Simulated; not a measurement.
Values are calculated unless marked as measured or tabulated.
Nd2+, 58 electrons, occupied as [Kr] 4d10 4f4 5s1.75 5p6 6s0.25 (fractional occupations, a model configuration). Code: a radial shooting solver on a logarithmic mesh with Libxc functionals. Model: Dirac Kohn-Sham, PBE, spin-unpolarised, spherical densities, finite nucleus; open shells fill j = l - 1/2 first; Fermi nuclear charge, rms radius 4.9123 fm.

Normalised radial functions P(r) = r R(r) (large component), r in bohr:

| r | 5s1/2 |
|---|---|
| 0.0008369 | 0.0317 |
| 0.00132 | 0.0462 |
| 0.002067 | 0.0658 |
| 0.003261 | 0.0914 |
| 0.005145 | 0.1206 |
| 0.008117 | 0.1454 |
| 0.0127 | 0.1476 |
| 0.02004 | 0.0973 |
| 0.03163 | -0.0301 |
| 0.0495 | -0.1920 |
| 0.0781 | -0.2218 |
| 0.1232 | 0.0616 |
| 0.1944 | 0.3533 |
| 0.3043 | -0.0136 |
| 0.4801 | -0.5247 |
| 0.7575 | 0.1223 |
| 1.186 | 0.9426 |
| 1.871 | 0.6914 |
| 2.951 | 0.1593 |
| 4.656 | 0.0093 |
| 7.288 | 0.0001 |
| 11.5 | 0.0000 |

5s1/2: eigenvalue -54.599 eV, 4 radial nodes at r = 0.0290, 0.115, 0.302, 0.719 bohr, <r> = 1.47 bohr, 90 % of the charge inside 2.11 bohr.

Cost: the calculation behind this took 0.16 s of wall time on one thread of Arm Neoverse V2. The host was shared with other jobs, which can slow a run.
